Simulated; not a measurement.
**Counterpoise correction, worked out**

The pair of C₂H₃N (SMILES CC#N, atoms 1–6) and SiH₄ (SMILES [SiH4], atoms 7–11), both closed shells, in one local arrangement (a lower one may exist), relaxed at PBE0-D4/def2-TZVP:

```
atom    x (Å)    y (Å)    z (Å)
  C1  -0.0100   0.0946  -1.4856
  C2  -0.0181   0.2451  -2.9268
  N3  -0.0244   0.3645  -4.0695
  H4   0.8157   0.6624  -1.0538
  H5  -0.9476   0.4615  -1.0648
  H6   0.1081  -0.9567  -1.2186
 Si7   0.0152  -0.1747   2.3694
  H8   0.1914  -1.5107   1.7444
  H9   1.1186   0.7173   1.9294
 H10   0.0322  -0.3046   3.8465
 H11  -1.2813   0.4012   1.9292
```

Computed with an electronic-structure code (basis: def2-TZVPPD); correlated methods freeze the cores.

CCSD(T) total energies in eV:

| system | geometry | basis functions | energy |
| --- | --- | --- | --- |
| pair | pair | all | -11536.82276 |
| C₂H₃N | as in the pair | all (partner as ghosts) | -3606.40544 |
| SiH₄ | as in the pair | all (partner as ghosts) | -7930.39082 |
| C₂H₃N | as in the pair | its own | -3606.40061 |
| SiH₄ | as in the pair | its own | -7930.38496 |
| C₂H₃N | free (PBE0-D4 minimum) | its own | -3606.40070 |
| SiH₄ | free (PBE0-D4 minimum) | its own | -7930.38537 |

Work out the interaction energy with and without the counterpoise correction, the superposition error, and the binding energy from the relaxed fragments.

Without correction: -11536.82276 − (-3606.40061) − (-7930.38496) = -0.03719 eV.
With correction (each fragment in the whole basis): -11536.82276 − (-3606.40544) − (-7930.39082) = -0.02650 eV = -0.61 kcal/mol.
The superposition error is the difference, 0.01069 eV, 29 % of the uncorrected value: each fragment borrows its partner's functions.
Deformation from the free shapes: 0.00009 eV for C₂H₃N and 0.00041 eV for SiH₄.
Binding energy from relaxed fragments: -0.02650 + 0.00009 + 0.00041 = -0.02600 eV = -0.60 kcal/mol (electronic, without zero-point energy; negative means bound). For comparison, the corrected interaction energy by CCSD(T) at an estimated basis limit (MP2 extrapolated from triple and quadruple zeta, plus CCSD(T) − MP2 in triple zeta) is -0.031 eV; triple zeta with the correction binds less.

The T1 diagnostic stays at or below 0.013.

For scale, one of the runs: CCSD(T)/def2-TZVPPD, 278 basis functions, launched by `dft run in.yaml --threads 4 --pin off --events-out ev --progress --plain --max-ram 9574MiB`. Time: 38 s of wall clock on 4 CPU threads of an AMD EPYC 9R45; the host was shared. Peak host memory: 7.6 GiB.
